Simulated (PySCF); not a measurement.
Method: PySCF with PBE-D3(BJ)/def2-TZVP // PBE-D3(BJ)/def2-SVP. All species are isolated molecules in the gas phase. 

Reference species: [Ti(F)3(CH3)] (neutral, multiplicity 1).

```yaml
charge on the central atom (meta-Löwdin): 1.44 e
LUMO: -3.62 eV
```

Changed species: [Ti(F)3(Br)] (Y = Br; the reference has Y = CH3).

Problem. Predict the effect on the charge on the central atom (meta-Löwdin) and LUMO.

Solution. the charge on the central atom (meta-Löwdin) falls by 0.03 e, to 1.41 e; the LUMO falls by 0.68 eV, to -4.30 eV.
